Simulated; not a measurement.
Stepwise reaction of `[CH3][Mo]([CH3])(=[NH])=[NH]` with water, as a gas-phase model of exchange steps in deposition or etching. ΔE in kJ/mol; ΔG adds harmonic PBE0-D4 terms to CCSD(T)/CBS, at 1 bar.

Gas-phase electronic energies from the program, PBE0-D4/def2-TZVP geometries. CCSD(T)/CBS adds triple-zeta CCSD(T) − MP2 to the extrapolated MP2 energy (def2 sets, frozen cores). This one scheme is used for every species. Functionals use def2-TZVPP. B3LYP here is the variant with VWN-RPA as its local correlation; programs differ in this. def2 core potentials past Kr. For Mo outer-core shells are correlated without core-valence functions, which leaves a few kJ/mol of doubt a bond. One conformer a species, not always the lowest.

```json
{"step": "1", "reaction": "`[CH3][Mo]([CH3])(=[NH])=[NH]` + H₂O → `[CH3][Mo](=[NH])(=[NH])[OH]` + CH₄", "PBE-D4": "-121.6", "B3LYP-D4": "-125.9", "ωB97M-V": "-121.9", "CCSD(T)/CBS": "-113.7", "ΔG(400 K)": "-105.7"}
```

Q: Give the row of step 2, `[CH3][Mo](=[NH])(=[NH])[OH]` + H₂O → `[NH]=[Mo](=[NH])([OH])[OH]` + CH₄. (Estimate.)

A: Computed: 
```json
{"step": "2", "reaction": "`[CH3][Mo](=[NH])(=[NH])[OH]` + H₂O → `[NH]=[Mo](=[NH])([OH])[OH]` + CH₄", "PBE-D4": "-104.2", "B3LYP-D4": "-105.5", "ωB97M-V": "-99.0", "CCSD(T)/CBS": "-89.6", "ΔG(400 K)": "-80.3"}
```

Q: By hand: ΔE of the 2 steps together at CCSD(T)/CBS.

A: (-113.7) + (-89.6) = -203.3 kJ/mol, or -101.7 kJ/mol a step.

In ΔE each step is higher than the one before. All are downhill at CCSD(T)/CBS. ΔG lies between -105.7 and -80.3 kJ/mol a step. PBE-D4 differs from CCSD(T)/CBS by -14.6 to -7.9 kJ/mol a step. Only this route is followed, and other bonds may react first. Isolated molecules leave out the surface, adducts and barriers. Largest T1 diagnostic: 0.022.

Wall times of runs on species here (3 to 13 atoms): PBE-D4/def2-TZVPP single point (5 runs), 0.25 to 2.5 s each; PBE0-D4/def2-TZVPP single point (5 runs), 0.2 to 2.9 s each; B97M-V/def2-TZVPP single point (5 runs), 0.55 to 9.5 s each; wB97M-V/def2-TZVPP single point (5 runs), 0.55 to 12 s each; PBE0-D4/def2-TZVP vibrational analysis (5 runs), 0.8 s to 2.3 min each; CCSD(T)/def2-TZVPP single point (5 runs), 0.3 s to 5.3 min each. They ran on 2 to 4 threads of various Arm Neoverse and Intel Xeon processors (where recorded). Some hosts were shared, and the program was a development build.
